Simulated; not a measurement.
Results of a calculation; reference values are marked as such.
Ra III, 86 electrons, occupied as [Rn].

Level of theory: scalar-relativistic Kohn-Sham, r2SCAN, spin-polarised, spherical densities, finite nucleus; meta-GGA in the generalised Kohn-Sham scheme; Fermi nuclear charge, rms radius 5.7211 fm (a radial shooting solver on a logarithmic mesh with Libxc functionals).

Energy parts (eV):
part                       energy
total                  -679342.72
kinetic                 784593.81
electron-nucleus      -1706803.15
Hartree                 254743.00
exchange-correlation    -11876.38

Orbitals (lengths in bohr, moments of r in powers of bohr; <r^-3> diverges for s and p1/2; r(90%) holds 90 % of the orbital's charge):
orbital  occ.  eigenvalue (eV)  r(90%)  <r^-3>       <r^4>   <1/r>
1s          2        -104254.3  0.0269       -   2.477e-07   113.5
2s          2        -19204.73  0.0954       -  0.00003463   26.74
2p          6        -16187.91  0.0922   39430  0.00003028   22.83
3s          2        -4787.002   0.232       -    0.001225   9.898
3p          6        -3936.153   0.241    9420    0.001420   8.782
3d         10        -3143.655   0.226    1084    0.001095   8.179
4s          2        -1191.964   0.492       -     0.02545   4.292
4p          6        -912.4761   0.532    2411     0.03471   3.819
4d         10        -611.9186   0.569   250.5     0.04476   3.444
4f         14        -287.6451   0.605   54.23     0.05775   3.085
5s          2        -258.6419    1.04       -      0.5107   1.883
5p          6        -175.3128    1.18   522.1      0.8482   1.630
5d         10         -82.9426    1.46   42.29       1.987   1.323
6s          2         -48.0286    2.40       -       14.46  0.7760
6p          6         -29.1070    2.96   77.02       33.19  0.6219
7s          0         -11.2199    5.74       -       464.1  0.3249
5f          0          -7.3041    3.85   2.193       110.5  0.6260

The highest occupied level is 6p at -29.107 eV. The density falls to 0.001 e/bohr^3 at r = 3.90 bohr. Summed over all electrons, <r^2> = 57.76 bohr^2, which gives a Langevin (diamagnetic) susceptibility term of -45.7 x 10^-6 cm^3/mol. The electron density at the nucleus is 4.846e+06 e/bohr^3 (large components only).

The calculation behind this took 0.44 s of wall time on one thread (processor not recorded).
